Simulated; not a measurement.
The same group exchange along the group F, Cl, Br.

Program: an electronic-structure code. Geometries: PBE0-D4/def2-TZVP. ΔE: electronic, gas phase. CCSD(T)/CBS is the MP2 limit (def2-TZVPP, def2-QZVPP) plus CCSD(T) − MP2 in def2-TZVPP, frozen cores. DFT in def2-TZVPP. For Br outer-core shells are correlated without core-valence functions, which leaves a few kJ/mol of doubt a bond. Scalar relativity is left out up to krypton. Each species was taken in one conformer, which may not be the lowest.

```
                                         reaction  revPBE-D4 (kJ/mol)  HF/CBS(def2) (kJ/mol)  CCSD(T)/CBS(def2) (kJ/mol)
  `COB(F)OC` + `CCC(C)O` → `COB(O)OC` + `CCC(C)F`                   6                      3                           7
`COB(Cl)OC` + `CCC(C)O` → `COB(O)OC` + `CCC(C)Cl`                 -55                    -66                         -63
`COB(Br)OC` + `CCC(C)O` → `COB(O)OC` + `CCC(C)Br`                 -70                    -81                         -78
```

Largest T1 diagnostic: 0.012, for `COB(F)OC`.

Wall-clock times of runs on species here: CCSD(T)/def2-TZVPP single point (8 runs), 11 s to 6 min each. They ran on 2 to 4 threads of various AMD EPYC, Arm Neoverse and Intel Xeon processors (where recorded), plus one NVIDIA H100 GPU for 2 of the runs. Some shared hosts and GPUs; development build.
